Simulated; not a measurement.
`C=CCB(F)F` → `C=CB(F)F` + `[CH2]` (triplet) at 500 K and 1 bar (formal loss of a carbene).

Isolated molecules relaxed with PBE0-D4/def2-TZVP; ΔE leaves out vibrations. CCSD(T)/CBS adds triple-zeta CCSD(T) − MP2 to the extrapolated MP2 energy (def2 sets, frozen cores). This one scheme is used for every species. Triplets are unrestricted, without spin–orbit coupling. Each species was taken in one conformer, which may not be the lowest.

```json
{"species": "`C=CCB(F)F`", "CCSD(T)/CBS energy (Eh)": "-341.65908", "H − E (kJ/mol)": "255.0", "S (J/(mol·K))": "408.8"}
{"species": "`C=CB(F)F`", "CCSD(T)/CBS energy (Eh)": "-302.40039", "H − E (kJ/mol)": "173.0", "S (J/(mol·K))": "353.1"}
{"species": "`[CH2]` (triplet)", "CCSD(T)/CBS energy (Eh)": "-39.09499", "H − E (kJ/mol)": "62.7", "S (J/(mol·K))": "213.9"}
```

H − E and S are ideal-gas, rigid-rotor, harmonic terms from PBE0-D4/def2-TZVP, for one conformer and one mirror image of each species, with the whole ground term of open shells counted as degenerate. 1 Eh = 2625.50 kJ/mol, R = 8.31446 J/(mol·K).

Q: By hand: ΔE, ΔH, ΔS and ΔG.

A: ΔE = (-302.40039) + (-39.09499) − (-341.65908) = 0.16370 Eh = 429.8 kJ/mol. Δ(H − E) = 173.0 + 62.7 − 255.0 = -19.3, so ΔH = 410.5 kJ/mol. ΔS = 353.1 + 213.9 − 408.8 = 158.2 J/(mol·K). ΔG = 410.5 − 500 × (158.2)/1000 = 331.4 kJ/mol.

Q: By hand: the equilibrium constant, and the temperature at which ΔG would vanish if ΔH and ΔS stayed fixed.

A: log₁₀ K = −ΔG/(RT ln 10) = -34.6. ΔG = 0 at ΔH/ΔS = 2595 K, far beyond where these terms or the molecules hold.

The number of gas molecules changes by +1, which sets the sign of ΔS. A doubt of 5 kJ/mol in ΔE shifts log₁₀ K by 0.5 here. Other conformers and mirror images would add mixing entropy, several J/(mol·K) or more a flexible species. Modes under 60 cm⁻¹, often nearly free rotors, make the harmonic entropy too high. A triplet takes part, so the spin changes. These are equilibria of isolated gas molecules and say nothing of rates. Largest T1 diagnostic: 0.013 (customary marks: 0.02 for closed shells, 0.045 for open ones).

Wall times of runs on species here (3 to 11 atoms): PBE0-D4/def2-TZVP relaxation (3 runs), 2.4 to 33 s each; PBE0-D4/def2-TZVP vibrational analysis (3 runs), 1.9 s to 2.3 min each. They ran on 2 to 4 threads of AMD EPYC 7R13 or AMD EPYC 9R45 (where recorded). Some hosts were shared, so the times are rough. The program was a development build.
